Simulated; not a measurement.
Computed with an electronic-structure code on PBE0-D4/def2-TZVP structures; ΔE is electronic, products minus reactants. CCSD(T)/CBS is the MP2 limit (def2-TZVPP, def2-QZVPP) plus CCSD(T) − MP2 in def2-TZVPP, frozen cores. Functionals use def2-TZVPP. B3LYP here is the variant with VWN-RPA as its local correlation; programs differ in this. Elements past krypton have def2 core potentials. For In outer-core shells are correlated without core-valence functions, which leaves a few kJ/mol of doubt a bond. One conformer a species, not always the lowest.

`C=C[CH2][InH][Cl]` + `CC(C)N` → `CC(C)[NH][InH][Cl]` + propene  (ligand exchange at the In–C bond)

Problem. Is it downhill or uphill in electronic energy at CCSD(T)/CBS, and by how much? (Best estimate.)

Solution. Computed: Downhill: ΔE = -0.33 eV.

Problem. What do these levels give: PBE-D4, B3LYP-D4, ωB97X-V, B2PLYP, r2SCAN, B3LYP, SCS-MP2/def2-TZVPP, CCSD(T)/def2-TZVPP, HF/def2-QZVPP, SCS-MP2/def2-QZVPP, MP2/CBS(def2), CCSD/CBS(def2)? (An estimate is asked.)

Solution. The program gave: PBE-D4 -0.25, B3LYP-D4 -0.29, ωB97X-V -0.32, B2PLYP -0.30, r2SCAN -0.28, B3LYP -0.26, SCS-MP2/def2-TZVPP -0.32, CCSD(T)/def2-TZVPP -0.32, HF/def2-QZVPP -0.30, SCS-MP2/def2-QZVPP -0.33, MP2/CBS(def2) -0.32, CCSD/CBS(def2) -0.33 eV.

Largest T1 diagnostic among the species: 0.014.

Wall times of runs on species here (9 to 15 atoms): PBE-D4/def2-TZVPP single point (4 runs), 1.1 to 7 s each on 2 to 4 threads, plus one NVIDIA H100 GPU for one of the runs; PBE0-D4/def2-TZVP vibrational analysis (3 runs), 38 s to 4 min each on 2 to 4 threads. They ran on various AMD EPYC and Arm Neoverse processors (where recorded). Some hosts and some GPUs were shared, and the program was a development build.
